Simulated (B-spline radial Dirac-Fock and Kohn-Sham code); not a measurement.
## The Mc atom: differential elastic cross section for positrons at 288 eV

The computed values come from a radial finite-basis atomic code: relativistic (Dirac) partial waves in the static field of the Dirac-Fock atom, without polarisation or absorption potentials. Below a few hundred eV the neglected polarisation potential matters, most of all at small angles.

| θ (°) | dσ/dΩ (Å²/sr) |
| --- | --- |
| 5 | 28.6 |
| 10 | 12.4 |
| 15 | 4.78 |
| 20 | 2.10 |
| 25 | 1.12 |
| 30 | 0.710 |
| 35 | 0.496 |
| 40 | 0.365 |
| 45 | 0.278 |
| 50 | 0.218 |
| 55 | 0.175 |
| 60 | 0.143 |
| 65 | 0.119 |
| 70 | 0.101 |
| 75 | 0.0870 |
| 80 | 0.0758 |
| 85 | 0.0667 |
| 90 | 0.0594 |
| 95 | 0.0534 |
| 100 | 0.0483 |
| 105 | 0.0442 |
| 110 | 0.0406 |
| 115 | 0.0377 |
| 120 | 0.0352 |
| 125 | 0.0330 |
| 130 | 0.0312 |
| 135 | 0.0297 |
| 140 | 0.0284 |
| 145 | 0.0273 |
| 150 | 0.0264 |
| 155 | 0.0257 |
| 160 | 0.0251 |
| 165 | 0.0247 |
| 170 | 0.0244 |
| 175 | 0.0242 |

The total elastic cross section is 5.35 Å², the first transport cross section 0.830 Å² and the second, weighted with (3/2) sin²θ, 1.43 Å². The mean deflection is ⟨1 − cos θ⟩ = 0.155, and 4.4 % of the collisions scatter beyond 90°.
